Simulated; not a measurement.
`[CH3][Ga]([CH3])[O][SiH3]` + NH₃ → `[CH3][Ga]([CH3])[NH2]` + `O[SiH3]`  (ligand exchange at a Ga–O bond)

Computed with an electronic-structure code on PBE0-D4/def2-TZVP structures; ΔE is electronic, products minus reactants. CCSD(T)/CBS is the MP2 limit (def2-TZVPP, def2-QZVPP) plus CCSD(T) − MP2 in def2-TZVPP, frozen cores. This one scheme is used for every species. DFT in def2-TZVPP. For Ga outer-core shells are correlated without core-valence functions, which leaves a few kJ/mol of doubt a bond. Scalar relativity is left out up to krypton. Each species was taken in one conformer, which may not be the lowest.

| level | ΔE (kJ/mol) |
| --- | --- |
| PBE-D4 | 42.2 |
| BHLYP-D4 | 51.2 |
| r2SCAN | 44.7 |
| r2SCAN0 | 44.3 |
| LC-ωPBE | 39.4 |
| RPA@PBE/def2-TZVPP | 45.2 |
| CCSD(T)/def2-TZVPP | 45.4 |
| HF/CBS(def2) | 51.1 |

(1) What does CCSD(T)/CBS give? (Estimate.)

Largest T1 diagnostic among the species: 0.012.

Answers

(1) The program gave: +42.2 kJ/mol. The listed levels differ from it by 0.0, 9.0, 2.5, 2.1, -2.8, 3.0, 3.2, 8.9 kJ/mol.

At CCSD(T), def2-SVP lies +7.4 kJ/mol from the extrapolated value and def2-TZVPP +3.2 kJ/mol. The D4 term adds +5.1 kJ/mol with B3LYP and +3.1 kJ/mol with PBE0; it sums over pairs of atoms, weighted by their polarisabilities, and B3LYP, whose exchange is more repulsive, gets the larger term.

B3LYP here is the variant with VWN-RPA as its local correlation; programs differ in this.

CCSD(T)/CBS has its own doubt, a few kJ/mol and more with outer-core shells, so smaller differences from it don't rank the levels.

Wall-clock times of runs on species here (4 to 14 atoms): PBE-D4/def2-TZVPP single point (4 runs), 1.1 to 4.9 s each on 2 to 4 threads, plus one NVIDIA H100 GPU for one of the runs; PBE0-D4/def2-TZVP vibrational analysis (4 runs), 7.5 s to 3 min each on 2 to 4 threads, plus one NVIDIA H100 GPU for one of the runs. The processor was AMD EPYC 7R13 (where recorded). Some hosts and some GPUs were shared with other jobs. The program was a development build.
